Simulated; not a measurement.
Reaction (redistribution): `CB(F)[SiH2]F` + `OBCO` → `CB(F)[SiH2]O` + `OBCF`

Gas-phase electronic energies from the program, PBE0-D4/def2-TZVP geometries. CCSD(T)/CBS is the MP2 limit (def2-TZVPP, def2-QZVPP) plus CCSD(T) − MP2 in def2-TZVPP, frozen cores. DFT in def2-TZVPP. B3LYP here is the variant with VWN-RPA as its local correlation; programs differ in this. Each species was taken in one conformer, which may not be the lowest.

```
             level  ΔE (kJ/mol)  difference from CCSD(T)/CBS
            PBE-D4         49.9                         -3.3
         r2SCAN-D4         50.5                         -2.7
           PBE0-D4         50.3                         -2.9
          B3LYP-D4         48.6                         -4.6
           ωB97X-V         49.2                         -4.0
            B2PLYP         49.8                         -3.4
             B3LYP         48.4                         -4.8
    MP2/def2-TZVPP         53.2                          0.0
CCSD(T)/def2-TZVPP         50.5                         -2.7
      HF/CBS(def2)         47.1                         -6.1
       CCSD(T)/CBS         53.2                            0
```

Largest T1 diagnostic among the species: 0.013.

In def2-TZVPP, CCSD(T) changes the Hartree–Fock value by +5.1 kJ/mol (the triples alone add +0.3 kJ/mol) and MP2 changes it by +7.8 kJ/mol.

CCSD(T)/CBS has its own doubt, a few kJ/mol and more with outer-core shells, so smaller differences from it don't rank the levels.

Wall-clock times of runs on species here (8 to 11 atoms): PBE-D4/def2-TZVPP single point (4 runs), 1.4 to 2.2 s each on 2 to 4 threads; PBE0-D4/def2-TZVP vibrational analysis (2 runs), 75 to 84 s each on 2 threads. They ran on various Arm Neoverse and Intel Xeon processors. The hosts were shared, so the times are rough. The program was a development build.
